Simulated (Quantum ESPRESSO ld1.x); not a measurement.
Problem. All-electron atom: Pa+ in [Rn] 5f3 7s1 (not the ground configuration). Calculated with ld1.x of Quantum ESPRESSO 7.5: scalar-relativistic Kohn-Sham, exchange-only B88, spin-unpolarised, spherical densities, point nucleus. Some entries of the table are withheld. Estimate them.

orbital  occ.  eigenvalue (eV)  <r> (bohr)
1s          2          -113066     0.01386
2s          2              (1)     0.05821
2p          6         -17544.1     0.05412
3s          2              (2)         (3)
3p          6         -4318.91      0.1543
3d         10         -3460.58      0.1402
4s          2              (4)      0.3258
4p          6         -1020.67      0.3507
4d         10         -695.848      0.3643
4f         14         -349.706      0.3623
5s          2         -295.638      0.6819
5p          6         -197.915      0.7686
5d         10         -94.3055      0.9095
6s          2         -48.1500       1.523
6p          6         -25.4482       1.896
7s          1          -8.0341       4.010
6d          0              (5)       3.285
5f          3              (6)       1.767
7p          0          -4.6185       5.472
6f          0          -1.1477       12.02

Solution. 
(1) 2s eigenvalue (eV): -21052.7
(2) 3s eigenvalue (eV): -5295.06
(3) 3s <r> (bohr): 0.1502
(4) 4s eigenvalue (eV): -1339.48
(5) 6d eigenvalue (eV): -6.2029
(6) 5f eigenvalue (eV): -4.8064

Cost: the run behind this took 1.4 s on one thread (processor not recorded).
